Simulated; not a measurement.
Steps of a relaxation of `CB(F)[SiH2]F` with RKS PBE-D4/def2-SVP.

```sh
$ dft run in.yaml --threads 4 --pin off --events-out ev --progress --plain --max-ram 10444MiB
```

```yaml
crystal:
  periodic: [false, false, false]
  atoms:
    - {symbol: C, position_ang: [-0.598800, -1.433300, 0.172600]}
    - {symbol: B, position_ang: [0.586600, -0.403600, 0.055200]}
    - {symbol: F, position_ang: [1.905200, -0.916700, 0.098200]}
    - {symbol: Si, position_ang: [0.371800, 1.517700, -0.150000]}
    - {symbol: F, position_ang: [-0.570200, 1.786300, -1.579800]}
    - {symbol: H, position_ang: [-0.285800, -2.415500, 0.271000]}
    - {symbol: H, position_ang: [-1.237400, -1.115900, 1.046400]}
    - {symbol: H, position_ang: [-1.224700, -1.293300, -0.765400]}
    - {symbol: H, position_ang: [-0.460100, 2.024700, 1.049300]}
    - {symbol: H, position_ang: [1.596400, 2.198400, -0.194600]}
basis:
  gaussian: {orbitals: def2-SVP}
hamiltonian: {xc: pbe, dispersion: d4}
relax: {f_tol: 0.03, max_steps: 200}
```

Positions (Å) and forces (eV/Å) along the path, 13 of 15 steps:

```xyz
10
step=1 energy=-15088.4682 eV
C    -0.599   -1.433    0.173   -0.917    3.328   -0.510
B     0.587   -0.404    0.055    1.803   -2.601    0.097
F     1.905   -0.917    0.098   -1.892    0.826   -0.013
Si    0.372    1.518   -0.150   -3.226    0.590   -0.867
F    -0.570    1.786   -1.580    1.136   -0.237    1.593
H    -0.286   -2.416    0.271    0.746   -2.704    0.267
H    -1.237   -1.116    1.046    0.118   -0.237   -0.455
H    -1.225   -1.293   -0.765    0.212   -0.153    0.653
H    -0.460    2.025    1.049    0.277   -0.039   -0.480
H     1.596    2.198   -0.195    1.744    1.226   -0.285
10
step=2 energy=-15088.8670 eV
C    -0.601   -1.459    0.159   -0.258    1.007   -0.342
B     0.588   -0.445    0.041    1.249   -1.132    0.468
F     1.879   -0.928    0.148   -1.144    0.436   -0.154
Si    0.379    1.541   -0.129   -1.496    0.477   -0.843
F    -0.565    1.807   -1.515    0.663   -0.175    0.876
H    -0.291   -2.495    0.266    0.151   -0.663    0.068
H    -1.257   -1.156    1.010    0.077   -0.088   -0.087
H    -1.244   -1.334   -0.750    0.062   -0.107    0.178
H    -0.427    2.107    1.026    0.129   -0.072   -0.055
H     1.622    2.310   -0.253    0.566    0.316   -0.109
10
step=3 energy=-15088.9603 eV
C    -0.583   -1.431    0.093   -0.095   -0.103    0.097
B     0.638   -0.468    0.143   -0.240    0.337   -0.259
F     1.880   -0.912    0.333    0.305   -0.205    0.142
Si    0.338    1.544   -0.127    0.159   -0.269    0.053
F    -0.678    1.666   -1.429    0.001    0.107    0.104
H    -0.346   -2.512    0.169   -0.021    0.023   -0.102
H    -1.230   -1.155    0.957   -0.076   -0.037    0.016
H    -1.208   -1.211   -0.804    0.083   -0.083    0.076
H    -0.340    2.131    1.090   -0.013    0.124   -0.109
H     1.610    2.296   -0.422   -0.103    0.108   -0.019
10
step=4 energy=-15088.9782 eV
C    -0.588   -1.453    0.092   -0.043    0.005    0.030
B     0.633   -0.481    0.142   -0.062    0.136   -0.043
F     1.870   -0.939    0.371    0.071   -0.048    0.053
Si    0.356    1.539   -0.126    0.064    0.162    0.019
F    -0.690    1.698   -1.397   -0.035   -0.030   -0.003
H    -0.340   -2.531    0.154    0.018    0.024   -0.037
H    -1.253   -1.193    0.949   -0.013   -0.028   -0.013
H    -1.203   -1.246   -0.811    0.015   -0.026    0.019
H    -0.289    2.202    1.070   -0.015   -0.087    0.007
H     1.588    2.352   -0.442    0.000   -0.108   -0.031
10
step=6 energy=-15088.9881 eV
C    -0.589   -1.447    0.078    0.050    0.088    0.044
B     0.623   -0.465    0.179    0.001    0.021   -0.085
F     1.852   -0.921    0.465    0.022   -0.019    0.063
Si    0.359    1.545   -0.133    0.011   -0.017    0.070
F    -0.737    1.673   -1.364   -0.025    0.016   -0.027
H    -0.317   -2.520    0.087   -0.009   -0.014   -0.036
H    -1.260   -1.246    0.945   -0.020   -0.015    0.007
H    -1.196   -1.195   -0.816   -0.033   -0.063   -0.018
H    -0.248    2.211    1.079    0.013    0.019    0.004
H     1.596    2.313   -0.518   -0.009   -0.016   -0.021
10
step=7 energy=-15088.9940 eV
C    -0.586   -1.447    0.049    0.146    0.098    0.011
B     0.618   -0.454    0.213    0.081   -0.128    0.098
F     1.822   -0.901    0.622   -0.217    0.088   -0.061
Si    0.357    1.548   -0.138    0.030   -0.026    0.004
F    -0.819    1.657   -1.299    0.071    0.029    0.063
H    -0.292   -2.516    0.011   -0.045    0.047   -0.024
H    -1.269   -1.303    0.920    0.043   -0.003   -0.053
H    -1.181   -1.159   -0.843   -0.043   -0.094    0.016
H    -0.157    2.252    1.099    0.041    0.007   -0.070
H     1.590    2.271   -0.631   -0.107   -0.017    0.015
10
step=8 energy=-15088.9983 eV
C    -0.584   -1.451    0.041    0.108    0.083   -0.002
B     0.611   -0.451    0.222    0.013   -0.107    0.059
F     1.807   -0.892    0.653   -0.119    0.048   -0.028
Si    0.361    1.550   -0.136   -0.029    0.011   -0.024
F    -0.836    1.667   -1.276    0.073    0.016    0.063
H    -0.283   -2.519    0.002   -0.026    0.042   -0.005
H    -1.276   -1.316    0.907    0.046   -0.003   -0.050
H    -1.178   -1.174   -0.855   -0.030   -0.059    0.019
H    -0.125    2.272    1.103    0.043   -0.003   -0.052
H     1.586    2.264   -0.658   -0.079   -0.028    0.021
10
step=9 energy=-15089.0045 eV
C    -0.576   -1.462    0.012    0.061    0.033   -0.021
B     0.592   -0.442    0.249   -0.069   -0.082    0.025
F     1.763   -0.861    0.758   -0.046    0.007   -0.011
Si    0.359    1.554   -0.130   -0.100    0.096   -0.081
F    -0.896    1.691   -1.207    0.131   -0.005    0.121
H    -0.253   -2.522   -0.028   -0.005    0.033    0.019
H    -1.288   -1.354    0.866    0.046   -0.001   -0.037
H    -1.165   -1.204   -0.893    0.011    0.001    0.034
H    -0.024    2.328    1.116    0.031   -0.047   -0.075
H     1.571    2.220   -0.739   -0.060   -0.034    0.026
10
step=10 energy=-15089.0072 eV
C    -0.569   -1.468   -0.007    0.040    0.027    0.005
B     0.577   -0.436    0.269   -0.031   -0.076   -0.011
F     1.731   -0.842    0.827   -0.053    0.006   -0.011
Si    0.358    1.558   -0.129   -0.142    0.075   -0.092
F    -0.936    1.707   -1.157    0.157   -0.011    0.128
H    -0.231   -2.524   -0.044    0.002    0.026    0.018
H    -1.296   -1.377    0.837    0.034   -0.003   -0.027
H    -1.150   -1.216   -0.918    0.018    0.016    0.024
H     0.043    2.355    1.120    0.023   -0.032   -0.061
H     1.557    2.189   -0.795   -0.047   -0.028    0.025
10
step=11 energy=-15089.0088 eV
C    -0.562   -1.474   -0.025    0.049    0.030    0.015
B     0.566   -0.433    0.283   -0.042   -0.049    0.066
F     1.697   -0.827    0.896   -0.043    0.011   -0.040
Si    0.352    1.559   -0.126   -0.100    0.082   -0.100
F    -0.975    1.722   -1.107    0.145   -0.019    0.117
H    -0.211   -2.526   -0.058   -0.009    0.021   -0.003
H    -1.300   -1.395    0.810    0.028    0.000   -0.025
H    -1.130   -1.219   -0.943    0.003   -0.008    0.006
H     0.109    2.386    1.118    0.001   -0.048   -0.045
H     1.538    2.156   -0.845   -0.032   -0.020    0.009
10
step=13 energy=-15089.0101 eV
C    -0.558   -1.474   -0.032    0.016    0.023    0.021
B     0.557   -0.429    0.299   -0.009   -0.013    0.003
F     1.679   -0.819    0.927   -0.007   -0.002   -0.002
Si    0.352    1.562   -0.124   -0.096    0.014   -0.064
F    -0.992    1.725   -1.078    0.096   -0.008    0.069
H    -0.198   -2.522   -0.070   -0.004    0.005   -0.004
H    -1.305   -1.408    0.795    0.009   -0.003   -0.014
H    -1.117   -1.216   -0.954   -0.002   -0.008   -0.001
H     0.138    2.396    1.116    0.009   -0.006   -0.018
H     1.528    2.134   -0.877   -0.013   -0.002    0.011
10
step=14 energy=-15089.0105 eV
C    -0.555   -1.476   -0.038   -0.001    0.013    0.018
B     0.551   -0.428    0.309    0.014    0.002   -0.017
F     1.666   -0.816    0.950   -0.004    0.000    0.005
Si    0.350    1.562   -0.123   -0.047    0.014   -0.023
F    -1.004    1.730   -1.058    0.044   -0.007    0.029
H    -0.190   -2.521   -0.076    0.000   -0.003   -0.003
H    -1.309   -1.417    0.784   -0.001   -0.004   -0.006
H    -1.108   -1.216   -0.962   -0.003   -0.006   -0.003
H     0.164    2.408    1.112    0.001   -0.002    0.001
H     1.518    2.123   -0.895   -0.002   -0.007    0.000
10
step=15 energy=-15089.0106 eV
C    -0.553   -1.476   -0.041   -0.004    0.002    0.006
B     0.548   -0.426    0.312    0.010    0.011    0.001
F     1.658   -0.811    0.965   -0.004    0.000   -0.002
Si    0.349    1.563   -0.123   -0.001   -0.007    0.002
F    -1.012    1.733   -1.044    0.003    0.002    0.001
H    -0.185   -2.521   -0.079    0.000   -0.006   -0.002
H    -1.312   -1.421    0.776   -0.002   -0.002   -0.001
H    -1.103   -1.219   -0.969   -0.002   -0.003   -0.003
H     0.178    2.413    1.112    0.001    0.002   -0.003
H     1.513    2.113   -0.908   -0.003    0.002    0.002
```

Hardware: 4 threads of an Intel Xeon Platinum 8488C on a shared host. Wall time 15 s, peak host memory 0.18 GiB.
